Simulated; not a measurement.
Spin states of [Na(OH)]+, started from a rough parent molecule geometry. Each multiplicity (2, 4) was relaxed separately, from its own PBE0/def2-TZVP geometry; that of the doublet:

```xyz
3

Na    -1.2429    -0.8995    -1.0027
O      0.2917     0.2093     0.2352
H      0.9512     0.6903     0.7675
```

Charge 1. Energies are electronic, without zero-point terms. Only these multiplicities were tried. The multiplicity alone is fixed; the spatial state is the one that the search reached.

Results with frozen-core CCSD(T)/def2-TZVP (unrestricted):

```csv
state,ΔE (kcal/mol),<S²> of the reference,point group,bonding,Hessian
doublet,0.0,0.76,C∞v,same bonds,minimum
quartet,111.1,3.76,Cs,"separated NaO + H (closest contact O···H 4.0 Å, total charge +1)",very flat minimum (lowest mode 8i cm⁻¹; its symmetry is not resolved)
```

- doublet: distances Na1–O2 2.263 Å.
- quartet: distances Na1–O2 2.539 Å.

Frozen core orbitals: 2, fewer than the noble-gas cores hold.
quartet: Which piece holds the charge and spin is not read from the run.
quartet: Distances between the pieces and their soft modes are only loosely converged.
